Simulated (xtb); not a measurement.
C$_{2}$H$_{6}$AlF, charge -1, doublet, geometry from GFN2-xTB (such geometries of metal compounds can be far from the true shape) (a state made from the parent by changing its charge; the spin is typed, not shown lowest), atoms displaced at random by about 0.06 Å a coordinate; GFN2-xTB (xtb).

A correct input:

The xtb input:
```
$ xtb mol.xyz --gfn 2 --chrg -1 --uhf 1 --opt --json

# file mol.xyz
10

Al    -0.34623966    -0.45311153    -0.27610762
C      1.84143839    -0.05770187    -0.58892131
H      2.53292745    -0.87046383    -0.25344331
H      2.23733187     0.85788686    -0.15916803
H      2.07998161     0.12221018    -1.64087601
C     -0.67557508    -0.47188698     1.79068402
H     -1.68792460    -0.53393057     1.86553451
H     -0.22119254     0.37870850     2.33734889
H     -0.11052523    -1.37747391     2.28876250
F     -1.00892621     1.20353402    -0.96345800
```

It converges to -13.33458 Eh.

Edit:
```diff
-$ xtb mol.xyz --gfn 2 --chrg -1 --uhf 1 --opt --json
+$ xtb mol.xyz --gfn 3 --chrg -1 --uhf 1 --opt --json
```

Problem. What happens when this is run?

Solution. --gfn 3 names no method. The program accepts it and gives the same energy as the correct input, -13.33458 Eh, so here the slip does no harm.

Edit:
```diff
-$ xtb mol.xyz --gfn 2 --chrg -1 --uhf 1 --opt --json
+$ xtb mol.xyz --gfn 2 --chrg -1 --uhf 1 --opt --optimise --json
```

Problem. What does the program do after this edit?

Solution. An option is misspelt. The program ignores the option; the run is otherwise unchanged.

Edit:
```diff
-$ xtb mol.xyz --gfn 2 --chrg -1 --uhf 1 --opt --json
+$ xtb mol.xyz --gfn 2 --chrg -1 --uhf 1 --opt --cycles 2 --json
```

Problem. Predict the outcome of the edited job.

Solution. --cycles 2 stops the optimiser early. The run doesn't converge: `*** FAILED TO CONVERGE GEOMETRY OPTIMIZATION IN 2 ITERATIONS ***`.
